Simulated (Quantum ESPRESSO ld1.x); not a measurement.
Values are calculated unless marked as measured or tabulated.
Question: Species: Fr19+. Configuration: [Xe] 4f14. Level of theory: non-relativistic Kohn-Sham, LDA (Slater exchange, VWN5 correlation), spin-unpolarised, spherical densities, point nucleus; relativity is left out, which matters for an element this heavy (ld1.x of Quantum ESPRESSO 7.5). Some entries of the table are withheld. Estimate them.

| orbital | occ. | eigenvalue (eV) | r(max) (bohr) | <1/r> (bohr^-1) |
|---|---|---|---|---|
| 1s | 2 | -89758.554 | 0.012 | 86.40 |
| 2s | 2 | -15700.342 | 0.063 | 20.44 |
| 2p | 6 | -15175.543 | 0.049 | 20.48 |
| 3s | 2 | -4160.310 | 0.170 | 8.002 |
| 3p | 6 | (1) | 0.160 | 7.967 |
| 3d | 10 | -3431.241 | 0.125 | 7.913 |
| 4s | 2 | -1290.789 | 0.373 | 3.590 |
| 4p | 6 | -1176.108 | 0.370 | 3.513 |
| 4d | 10 | -962.920 | 0.358 | 3.358 |
| 4f | 14 | -669.836 | 0.308 | 3.106 |
| 5s | 2 | -540.552 | 0.760 | 1.735 |
| 5p | 6 | -494.828 | (2) | 1.667 |

Answer: 
(1) 3p eigenvalue (eV): -3906.344
(2) 5p r(max) (bohr): 0.779

Timing: the calculation behind this took 1.1 s on one thread (processor not recorded).
